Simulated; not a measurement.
## A van 't Hoff estimate for CH2F2 + CuI ⇌ CHF2I + CuH

Species: CH2F2 (difluoromethane) `FCF`, singlet; CuI, singlet; CHF2I (difluoroiodomethane) `FC(F)I`, singlet; CuH, singlet. The partners trade H for I: C–H and Cu–I bonds give way to C–I and Cu–H.

The electronic reaction energy at wB97X-V/def2-TZVPP is +235.0 kJ/mol. Shapes: PBE0-D4/def2-TZVP. Programs: an electronic-structure code. Enthalpy and entropy come from rigid-rotor, harmonic-oscillator sums on unscaled PBE0-D4/def2-TZVP wavenumbers, ideal gases at 1 bar. Symmetry numbers: CH2F2 2, CuI 1, CHF2I 1, CuH 1. R = 8.3145 J/(mol K).

| T (K) | ΔH (kJ/mol) | ΔS (J/(mol K)) |
| --- | --- | --- |
| 600 | +221.3 | +2.7 |
| 800 | +223.0 | +5.1 |
| 1000 | ? | ? |

Work out ln K at 600 and 800 K, and from these estimate it at 1000 K.


1. 600 K: ΔG = +221.3 − 600 × (+2.7)/1000 = +219.7 kJ/mol; ln K = −ΔG/RT = -44.04.
2. 800 K: ΔG = +223.0 − 800 × (+5.1)/1000 = +218.9 kJ/mol; ln K = −ΔG/RT = -32.91.
3. Slope against 1000/T: (-32.91 − (-44.04))/(1.2500 − 1.6667) = -26.71, that is −ΔH/R with ΔH near +222 kJ/mol.
4. 1000 K: ln K = -44.04 + (-26.71) × (1.0000 − 1.6667) = -26.23.

The full sums give ΔH = +224.5 kJ/mol, ΔS = +6.7 J/(mol K), ΔG = +217.8 kJ/mol and ln K = -26.20 at 1000 K, so the line is off by -0.03 in ln K; without rounding the miss is -0.05, from the change of ΔH with temperature. The reactants are favoured over this whole range. An error of 10 kJ/mol in the energy moves ln K by 1.2 at 1000 K. For atoms past krypton def2 sets carry core potentials with scalar relativity. Relativity is left out for Cu.

Wall-clock times with 2 to 5 atoms in the input: wB97X-V/def2-TZVPP single point (4 runs), 1.4 to 3.9 s each; PBE0-D4/def2-TZVP vibrational analysis (4 runs), 6 to 48 s each. They ran on 2 threads of AMD EPYC 7R13 (where recorded). This isn't a like-for-like benchmark. Some hosts were shared, and the program was a development build.
